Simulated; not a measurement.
**Question.** Predict a relaxed structure of Cu(CO)(SiH3) (CH₃CuOSi), charge 0, singlet, at B3LYP-D4/def2-SVP.

**Answer.** 
```tsv
atom	x (Å)	y (Å)	z (Å)
Cu1	0.649	0.573	0.173
C2	2.067	1.780	0.524
O3	2.919	2.495	0.728
Si4	-1.072	-0.919	-0.269
H5	-2.237	-0.305	-0.995
H6	-1.670	-1.539	0.963
H7	-0.657	-2.084	-1.124
```
Point group C3v (tolerance 0.1 Å). The metal has 2 neighbours: C 1.89 Å, Si 2.32 Å. This is one stationary point.

Timing: a run of the B3LYP-D4/def2-SVP relaxation behind this (7 atoms in its input) took 12 s of wall time on 4 threads of Arm Neoverse V1. The host was shared, and the program was a development build.
